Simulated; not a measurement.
Species: Db VIII. Configuration: [Hg] 5f(5/2: 6, 7/2: 7) 6p(1/2: 1, 3/2: 4) (not the ground configuration).

Calculated with a radial shooting solver on a logarithmic mesh with Libxc functionals: Dirac Kohn-Sham, relativistic LDA (MacDonald-Vosko exchange, VWN5 correlation), spin-unpolarised, spherical densities, finite nucleus; Fermi nuclear charge, rms radius 5.96 fm (estimated from 0.836 A^(1/3) + 0.57 fm).

Energy parts (Ry):
part                        energy
total                  -79148.4301
kinetic                105224.9810
electron-nucleus      -211606.6846
Hartree                 28193.4832
exchange-correlation     -960.2096

Orbitals (lengths in bohr, moments of r in powers of bohr; <r^-3> diverges for s and p1/2):
orbital  occ.  eigenvalue (Ry)       <r^4>  <r^-3>
1s1/2       2        -11743.93   9.545e-08       -
2s1/2       2        -2320.874  0.00001198       -
2p1/2       2        -2253.403   6.494e-06       -
2p3/2       4        -1707.143  0.00001596   57060
3s1/2       2        -615.5165   0.0004258       -
3p1/2       2        -583.5913   0.0003496       -
3p3/2       4        -453.2582   0.0006696   15030
3d3/2       4        -403.5146   0.0004079    2720
3d5/2       6        -379.3321   0.0004853    1917
4s1/2       2        -173.8230    0.008131       -
4p1/2       2        -158.6268    0.007963       -
4p3/2       4        -122.4223     0.01406    4265
4d3/2       4        -98.62936     0.01365   745.6
4d5/2       6        -92.36494     0.01578   508.2
4f5/2       6        -60.85174     0.01375   135.3
4f7/2       8        -59.05370     0.01472   124.1
5s1/2       2        -46.98047      0.1249       -
5p1/2       2        -40.45870      0.1403       -
5p3/2       4        -30.58147      0.2505    1156
5d3/2       4        -21.05128      0.3568   177.5
5d5/2       6        -19.59407      0.4185   118.4
6s1/2       2        -12.72549       2.402       -
6p1/2       1        -10.54783       3.278       -
5f5/2       6         -8.68297       1.216   20.68
6p3/2       4         -8.61739       6.008   220.7
5f7/2       7         -8.41896       1.335   18.57

The highest occupied level is 5f7/2 at -114.55 eV. The density falls to 0.001 e/bohr^3 at r = 2.75 bohr. Summed over all electrons, <r^2> = 35.00 bohr^2, which gives a Langevin (diamagnetic) susceptibility term of -27.7 x 10^-6 cm^3/mol. The electron density at the nucleus is 1.838e+07 e/bohr^3.

The run behind this took 0.25 s (wall time) on one thread (processor not recorded).
